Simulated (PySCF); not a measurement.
Screening by computed properties: pick the candidate that meets the target.

Each SMILES stands for a single optimised conformer of the isolated species, non-relativistic unless stated; the electronic structure was computed with PySCF and density fitting.

The conformers computed, where there is a choice (atom-mapped SMILES and torsion angles):
- `[CH2+:1][c:2]1[cH:3][cH:4][cH:5][c:6]([C:7]([CH3:8])=[S:9])[cH:10]1`: C5–C6–C7–C8 153°
- `[Cl:1][CH2:2][SiH2:3][O:4][SiH2:5][c:6]1[cH:7][cH:8][cH:9][o:10]1`: Cl1–C2–Si3–O4 -61°, C2–Si3–O4–Si5 16°, Si3–O4–Si5–C6 -29°, O4–Si5–C6–C7 137°
- `[CH2:1]=[C:2]=[CH:3][C@@H:4]([CH2:5][F:6])[CH2:7][CH2:8][CH3:9]`: C2–C3–C4–C5 117°, C3–C4–C5–F6 64°, C3–C4–C7–C8 166°, C4–C7–C8–C9 -176°
- `[CH2:1]=[CH:2][C:3](=[CH2:4])[C@H:5]([CH3:6])[CH2:7][CH2:8][F:9]`: C1–C2–C3–C4 -170°, C2–C3–C5–C6 -93°, C3–C5–C7–C8 -61°, C5–C7–C8–F9 -177°
- `[CH3:1][C:2]#[C:3][C:4]1=[C:5]([CH2:6][CH3:7])[CH2:8][CH2:9][C:10]1=[O:11]`: C4–C5–C6–C7 -106°
- `[CH3:1][CH2:2][O:3]/[CH:4]=[CH:5]/[F:6]`: C1–C2–O3–C4 180°, C2–O3–C4–C5 0°

Question: Wanted: HOMO energy below -9 eV (PBE0/pcSseg-1) and smallest rotational constant below 0.7 GHz (GFN2-xTB), at GFN2-xTB geometries. Which candidate meets both?
A. `[CH2+]C1=CC(C(C)=S)=CC=C1`
B. `ClC[SiH2]O[SiH2]C1=CC=CO1`
C. `C=C=C[C@@H](CF)CCC`
D. `C[C@@H](C(=C)C=C)CCF`

Answer: A. Computed values:
| species | HOMO energy | smallest rotational constant |
| --- | --- | --- |
| [CH2+]C1=CC(C(C)=S)=CC=C1 | -10.47 eV | 0.594 GHz |
| C=C=C[C@@H](CF)CCC | -7.35 eV | 0.659 GHz |
| C[C@@H](C(=C)C=C)CCF | -6.88 eV | 0.835 GHz |
| ClC[SiH2]O[SiH2]C1=CC=CO1 | -6.77 eV | 0.536 GHz |

Question: Wanted: HOMO–LUMO gap above 6 eV (PBE0/pcSseg-1) and dipole moment above 2 D (PBE0/pcSseg-1), at GFN2-xTB geometries. Which candidate meets both?
A. `CC#CC1=C(CC)CCC1=O`
B. `ClC[SiH2]O[SiH2]c1ccco1`
C. `CCO/C=C/F`
D. `C=C=C[C@@H](CF)CCC`

Answer: C. Computed values:
| species | HOMO–LUMO gap | dipole moment |
| --- | --- | --- |
| CC#CC1=C(CC)CCC1=O | 5.38 eV | 4.02 D |
| ClC[SiH2]O[SiH2]c1ccco1 | 6.38 eV | 1.27 D |
| CCO/C=C/F | 7.63 eV | 2.40 D |
| C=C=C[C@@H](CF)CCC | 7.78 eV | 1.71 D |

Run times: 6 timed runs behind this (PBE0/pcSseg-1 NMR shielding; inputs of 13 to 23 atoms) took 15 s to 2.8 min of wall time each (median 41 s), on one thread of various Arm Neoverse and Intel Xeon processors (where recorded). Some hosts were shared with other jobs.
